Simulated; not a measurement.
Cu3+, configuration [Ar] 3d8 (the NIST ground configuration). Calculated with a radial shooting solver on a logarithmic mesh with Libxc functionals: Dirac Kohn-Sham, PBEsol, spin-unpolarised, spherical densities, point nucleus; open shells are shared between the two j in proportion to 2j + 1; speed of light set to 171.295 atomic units (1.25 times the physical value, a model run).

Unscreened Slater integrals over Kohn-Sham orbitals (hartree). Large and small components are both included.

\begin{tabular}{lr}
integral & value \\ \hline
F0(3d5/2,3d5/2) & 1.0815 \\
F2(3d5/2,3d5/2) & 0.50210 \\
F4(3d5/2,3d5/2) & 0.31267 \\
F0(3d5/2,3d3/2) & 1.0833 \\
F2(3d5/2,3d3/2) & 0.50291 \\
G2(3d5/2,3d3/2) & 0.50256 \\
G4(3d5/2,3d3/2) & 0.31296 \\
F0(3d5/2,3p3/2) & 1.1431 \\
F2(3d5/2,3p3/2) & 0.54102 \\
G1(3d5/2,3p3/2) & 0.66696 \\
G3(3d5/2,3p3/2) & 0.40582 \\
F0(3d5/2,3p1/2) & 1.1477 \\
G3(3d5/2,3p1/2) & 0.40746 \\
F0(3d3/2,3d3/2) & 1.0852 \\
F2(3d3/2,3d3/2) & 0.50374 \\
F0(3d3/2,3p3/2) & 1.1451 \\
F2(3d3/2,3p3/2) & 0.54192 \\
G1(3d3/2,3p3/2) & 0.66773 \\
G3(3d3/2,3p3/2) & 0.40634 \\
F0(3d3/2,3p1/2) & 1.1498 \\
G1(3d3/2,3p1/2) & 0.67135 \\
F0(3p3/2,3p3/2) & 1.2206 \\
F2(3p3/2,3p3/2) & 0.60991 \\
F0(3p3/2,3p1/2) & 1.2258 \\
G2(3p3/2,3p1/2) & 0.61210 \\
F0(3p1/2,3p1/2) & 1.2311 \\
\end{tabular}

The run behind this took 0.12 s (wall time) on one thread (processor not recorded).
